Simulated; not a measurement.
Results of a calculation; reference values are marked as such.
Species: Lr65+. Configuration: [Kr] 4d2 (the NIST ground configuration). Level of theory: scalar-relativistic Kohn-Sham, PBE, spin-unpolarised, spherical densities, point nucleus (a radial shooting solver on a logarithmic mesh with Libxc functionals). Some entries of the table are withheld. Estimate them.

| orbital | occ. | eigenvalue (eV) | r(max) (bohr) | <r> (bohr) |
|---|---|---|---|---|
| 1s | 2 | (1) | (2) | 0.01138 |
| 2s | 2 | -34195.20 | 0.04000 | 0.04772 |
| 2p | 6 | -27822.41 | 0.03565 | (3) |
| 3s | 2 | -11740.60 | 0.1138 | (4) |
| 3p | 6 | -9997.532 | 0.1195 | 0.1289 |
| 3d | 10 | -8808.880 | 0.09800 | (5) |
| 4s | 2 | -5553.286 | 0.2421 | 0.2454 |
| 4p | 6 | -4916.530 | 0.2598 | 0.2620 |
| 4d | 2 | -4443.500 | (6) | 0.2600 |

Answer. 
(1) 1s eigenvalue (eV): -158360.4
(2) 1s r(max) (bohr): 0.006451
(3) 2p <r> (bohr): 0.04628
(4) 3s <r> (bohr): 0.1224
(5) 3d <r> (bohr): 0.1176
(6) 4d r(max) (bohr): 0.2552

The calculation behind this needed 0.11 s of wall time on one thread (processor not recorded).
